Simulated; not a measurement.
A geometry optimisation was started from the structure below. F2H6Si3 (intended: SMILES F[SiH2][Si@@H](F)[SiH3]), bond Si3-F4 stretched by 0.9 A.

```xyz
11

F      1.7540    -1.0469     1.6180
Si     1.8147     0.1238     0.4061
Si     0.0139    -0.0677    -0.8990
F     -0.0284    -2.4203    -1.9719
Si    -1.8193     0.2183     0.3422
H      1.8318     1.4612     1.0169
H      3.0281    -0.0665    -0.4021
H      0.0591     0.9554    -1.9540
H     -1.8545    -0.8041     1.3982
H     -3.0117     0.0919    -0.5087
H     -1.7877     1.5548     0.9543
```
Charge 0, spin multiplicity 1.

### Question
Describe the outcome of relaxing it with B3LYP (VWN5)/def2-TZVP, restricted as run.

### Answer
After 16 energy evaluations the energy has fallen by 3.84 eV and the intended bonds are there. Against the start: Newly counted as bonds: Si3–F4 (2.59 → 1.62 Å). The end point (C1): minimum.

Final geometry:
```xyz
11

F      1.8438    -0.8141     1.7188
Si     1.9717     0.0531     0.3641
Si     0.0005    -0.1525    -0.9208
F     -0.0092    -1.5930    -1.6630
Si    -1.9871     0.0918     0.3233
H      2.1640     1.4712     0.7552
H      3.1693    -0.4249    -0.3660
H      0.0620     0.8883    -1.9830
H     -2.0857    -0.9573     1.3648
H     -3.1689     0.0121    -0.5691
H     -1.9604     1.4251     0.9757
```

Bonds are judged by distance (1.2 times the sum of covalent radii, 1.32 for bridging hydrogen, 1.5 where pieces are held stiffly; atoms across a flat four-ring of two O, N, S or halogen bridges, and doubly bridged s-block atoms, are not joined).
